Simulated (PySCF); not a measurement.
A side-by-side comparison of computed properties.

First species: C4H7F3O2S.
InChI=1S/C4H7F3O2S/c1-2-10(8,9)3-4(5,6)7/h2-3H2,1H3

Second species: GeHF3.
Z-matrix (Å and degrees, PBE0-D3(BJ)/def2-SVP geometry), rows numbered from 1:
```
Ge
H   1  1.5170
F   1  1.7127  2  112.36
F   1  1.7127  2  112.43  3  -120.04
F   1  1.7127  2  112.35  3   120.00
```

Levels: PBE0/def2-SVPD for dipole moment, HOMO energy, LUMO energy, HOMO–LUMO gap, static isotropic polarisability and electronic spatial extent ⟨r²⟩ about the centre of nuclear charge; TDDFT PBE0/def2-SVPD for lowest singlet excitation; TDA PBE0/def2-SVPD for lowest triplet excitation (Tamm–Dancoff); ΔSCF PBE0/def2-SVPD for vertical ionisation energy. Geometries: PBE0-D3(BJ)/def2-SVP. Each structure is a single optimised conformer of the isolated species, non-relativistic unless stated. Electronic properties by PySCF.

Dipoles, sizes and rotational constants follow the conformer. The torsions of the flexible species, by atom-mapped SMILES:
- `[CH3:1][CH2:2][S:3](=[O:4])(=[O:5])[CH2:6][C:7]([F:8])([F:9])[F:10]`: C1–C2–S3–O4 -67°, C2–S3–C6–C7 72°, S3–C6–C7–F8 -177°

```json
{"property": "dipole moment", "column X": "2.60 D", "column Y": "3.70 D"}
{"property": "HOMO energy", "column X": "-11.54 eV", "column Y": "-8.78 eV"}
{"property": "LUMO energy", "column X": "-0.79 eV", "column Y": "0.01 eV"}
{"property": "HOMO–LUMO gap", "column X": "10.75 eV", "column Y": "8.79 eV"}
{"property": "lowest singlet excitation", "column X": "9.49 eV", "column Y": "7.56 eV"}
{"property": "lowest triplet excitation (Tamm–Dancoff)", "column X": "8.12 eV", "column Y": "7.27 eV"}
{"property": "static isotropic polarisability", "column X": "28.0 au", "column Y": "78.2 au"}
{"property": "vertical ionisation energy", "column X": "14.09 eV", "column Y": "10.75 eV"}
{"property": "electronic spatial extent ⟨r²⟩ about the centre of nuclear charge", "column X": "350 bohr²", "column Y": "1706 bohr²"}
```

(1) Which column belongs to which species?

(2) How does each property change from the first species to the second?

Answers

(1) Column X is the second species and column Y the first. The first has 17 atoms and 90 electrons, the second 5 and 60.

(2) dipole moment -1.10 D; HOMO energy -2.76 eV; LUMO energy -0.80 eV; HOMO–LUMO gap +1.96 eV; lowest singlet excitation +1.93 eV; lowest triplet excitation (Tamm–Dancoff) +0.85 eV; static isotropic polarisability -50.2 au; vertical ionisation energy +3.34 eV; electronic spatial extent ⟨r²⟩ about the centre of nuclear charge -1356 bohr².

On the first: The principal polarisabilities are 71.0, 73.6 and 89.9 au; their mean is the isotropic value. The ΔSCF ionisation energy exceeds −ε(HOMO) by 1.97 eV with PBE0.

On the second: S1 lies 1.26 eV below the HOMO–LUMO gap; its leading configuration is HOMO−1→LUMO, weight 0.96. A dipole of 2.60 D is allowed in C3v, and pure rotational transitions are dipole-allowed. The calculation is non-relativistic and has no spin–orbit coupling, an omission that weighs most on germanium.

Run times: of two timed runs behind this (TDDFT PBE0/def2-SVPD; inputs of 5 to 17 atoms), the shorter took 35 s of wall time and the longer 13 min, on one thread (processor not recorded).
